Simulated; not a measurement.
`CC(C)[CH2][AlH2]` + `NC#C[SiH3]` → `[AlH2][NH]C#C[SiH3]` + `CC(C)C` at 298.15 K and 1 bar (ligand exchange at the Al–C bond).

Computed with an electronic-structure code on PBE0-D4/def2-TZVP structures; ΔE is electronic, products minus reactants. CCSD(T)/CBS adds triple-zeta CCSD(T) − MP2 to the extrapolated MP2 energy (def2 sets, frozen cores). One conformer a species, not always the lowest.

```tsv
species	CCSD(T)/CBS energy (Eh)	H − E (kJ/mol)	S (J/(mol·K))
`CC(C)[CH2][AlH2]`	-400.83779	374.9	363.1
`NC#C[SiH3]`	-422.82576	179.0	332.6
`[AlH2][NH]C#C[SiH3]`	-665.46726	194.3	377.9
`CC(C)C`	-158.24397	362.7	292.8
```

H − E and S are ideal-gas, rigid-rotor, harmonic terms from PBE0-D4/def2-TZVP, for one conformer and one mirror image of each species. 1 Eh = 2625.50 kJ/mol, R = 8.31446 J/(mol·K).

Task: By hand: ΔE, ΔH, ΔS and ΔG.

Result: ΔE = (-665.46726) + (-158.24397) − (-400.83779) − (-422.82576) = -0.04768 Eh = -125.2 kJ/mol. Δ(H − E) = 194.3 + 362.7 − 374.9 − 179.0 = 3.1, so ΔH = -122.1 kJ/mol. ΔS = 377.9 + 292.8 − 363.1 − 332.6 = -25.0 J/(mol·K). ΔG = -122.1 − 298.15 × (-25.0)/1000 = -114.6 kJ/mol.

Task: By hand: the equilibrium constant, and the temperature at which ΔG would vanish if ΔH and ΔS stayed fixed.

Result: log₁₀ K = −ΔG/(RT ln 10) = 20.1. ΔG = 0 at ΔH/ΔS = 4884 K, far beyond where these terms or the molecules hold.

ΔH outweighs TΔS. A doubt of 5 kJ/mol in ΔE shifts log₁₀ K by 0.9 here. Other conformers and mirror images would add mixing entropy, several J/(mol·K) or more a flexible species. Modes under 60 cm⁻¹, often nearly free rotors, make the harmonic entropy too high. These are equilibria of isolated gas molecules and say nothing of rates. Largest T1 diagnostic: 0.014 (customary marks: 0.02 for closed shells, 0.045 for open ones).

Wall-clock times of runs on species here (9 to 16 atoms): PBE0-D4/def2-TZVP relaxation (4 runs), 7 s to 2.6 min each; PBE0-D4/def2-TZVP vibrational analysis (4 runs), 83 s to 8.3 min each. They ran on 2 to 4 threads of Arm Neoverse V1 or Intel Xeon 6975P-C (where recorded). Some hosts were shared, so the times are rough. The program was a development build.
